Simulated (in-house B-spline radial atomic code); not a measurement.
Inner levels of francium as electrons are removed. A shift is the extra binding of the orbital against the neutral atom ([Rn] 7s1). Computed with a B-spline radial code for spherical atoms: non-relativistic Hartree-Fock, average of the configuration, point nuclei.

This level leaves out relativity, spin-orbit splitting included, which matters for heavy ions.

```csv
ion,configuration,shift of 5p (eV),shift of 4d (eV),shift of 1s (eV),radius of 5p (bohr),radius of 4d (bohr),radius of 1s (bohr),Σ<r²> (bohr²),change of density at nucleus (bohr⁻³)
Fr7+,[Xe] 4f14 5d10 6s2,78.326,80.134,81.509,0.88401,0.39292,0.017388,31.505,43.044
Fr8+,[Xe] 4f14 5d10 6s1,93.59,95.958,97.683,0.88213,0.39286,0.017388,27.664,-20.039
Fr9+,[Xe] 4f14 5d10,109.34,112.35,114.48,0.8801,0.3928,0.017388,24.101,-90.744
Fr10+,[Xe] 4f14 5d9,131.23,137.44,140.7,0.87304,0.39302,0.017388,22.561,-77.435
Fr11+,[Xe] 4f14 5d8,153.62,163.28,167.82,0.86603,0.39285,0.017388,21.112,-63.243
Fr12+,[Xe] 4f14 5d7,176.49,189.82,195.82,0.8591,0.39266,0.017388,19.745,-48.143
Fr13+,[Xe] 4f14 5d6,?,?,?,?,?,?,?,?
Fr14+,[Xe] 4f14 5d5,?,?,?,?,?,?,?,?
Fr15+,[Xe] 4f14 5d4,247.8,273.52,284.98,0.83882,0.39192,0.017388,16.053,2.313
Fr16+,[Xe] 4f14 5d3,?,?,?,?,?,?,?,?
Fr17+,[Xe] 4f14 5d2,297.47,332.54,348.57,0.82577,0.39131,0.017388,13.874,40.199
Fr18+,[Xe] 4f14 5d1,322.92,362.97,381.59,0.81939,0.39096,0.017388,12.856,60.373
Fr19+,[Xe] 4f14,348.76,393.99,415.4,0.81312,0.39058,0.017388,11.881,81.388
```

(1) Fill in the row of Fr13+.

(2) Fill in the row of Fr14+.

(3) Fill in the row of Fr16+.

Answers

(1) shift of 5p (eV): 199.81; shift of 4d (eV): 217.06; shift of 1s (eV): 224.69; radius of 5p (bohr): 0.85225; radius of 4d (bohr): 0.39244; radius of 1s (bohr): 0.017388; Σ<r²> (bohr²): 18.451; change of density at nucleus (bohr⁻³): -32.174.

(2) shift of 5p (eV): 223.59; shift of 4d (eV): 244.96; shift of 1s (eV): 254.41; radius of 5p (bohr): 0.84549; radius of 4d (bohr): 0.39219; radius of 1s (bohr): 0.017388; Σ<r²> (bohr²): 17.222; change of density at nucleus (bohr⁻³): -15.364.

(3) shift of 5p (eV): 272.43; shift of 4d (eV): 302.72; shift of 1s (eV): 316.37; radius of 5p (bohr): 0.83224; radius of 4d (bohr): 0.39163; radius of 1s (bohr): 0.017388; Σ<r²> (bohr²): 14.939; change of density at nucleus (bohr⁻³): 20.831.

Timing: 14 timed runs behind this took 0.07 to 0.19 s of wall time each (median 0.11 s), on one thread (processor not recorded).
